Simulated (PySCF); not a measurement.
States of one metal complex from SC-NEVPT2 in the d shell, PySCF, above the ground state:

```
2S+1  degeneracy  energy / cm⁻¹  f (electric dipole)
   3           3              0                    –
   3           3           4936              4.2e-05
   3           1          10622              1.9e-05
   1           3          14872                    –
   1           2          15252                    –
   3           3          19491              1.5e-04
   1           3          24308                    –
   1           3          26661                    –
   1           1          26897                    –
   1           2          29292                    –
   1           1          55548                    –
```

Problem. Which of these complexes, all computed at model or optimised geometries, gave the data?
A. [Ti(CN)5]3- (d2, trigonal bipyramidal)
B. [RhF6]- (d4, octahedral)
C. [Ti(H2O)2]2+ (d2, linear)
D. [Ni(NH3)4]2+ (d8, tetrahedral)

Solution. D. [Ni(NH3)4]2+ (d8, tetrahedral) has 3T1, then 3T2 at 4936, 3A2 at 10622 cm⁻¹ (NEVPT2). The others: [RhF6]- (d4, octahedral) has 3T1g, then 1T2g at 7561, 1Eg at 8451 cm⁻¹ (NEVPT2); [Ti(H2O)2]2+ (d2, linear) has 3B3g, then 3B2g at 4, 3B1g at 1700 cm⁻¹ (NEVPT2); [Ti(CN)5]3- (d2, trigonal bipyramidal) has 3A'', then 3A' at 2910, 3A'' at 3043 cm⁻¹ (NEVPT2).

The d shell alone is too small an active space for [RhF6]- (an active orbital has only 0.54 squared overlap with the free ion's shell): its levels, fitted parameters, g values and moments show what this model gives and aren't sound predictions.

The d shell alone is too small an active space for [Ti(H2O)2]2+ (an active orbital has only 0.70 squared overlap with the free ion's shell): its levels, fitted parameters, g values and moments show what this model gives and aren't sound predictions.

On [Ni(NH3)4]2+: The ground state is orbitally degenerate in this regular structure, which would distort (Jahn–Teller). NEVPT2 lifts 3T2 from 3414 to 4936 cm⁻¹; on the d shell alone such lifts tend to overshoot.

Run times: 4 timed runs behind this (inputs of 7 to 17 atoms) took 2.7 to 18 s of wall time each, on one thread of Arm Neoverse V1 or Arm Neoverse V2. The hosts were shared, so the times are rough.
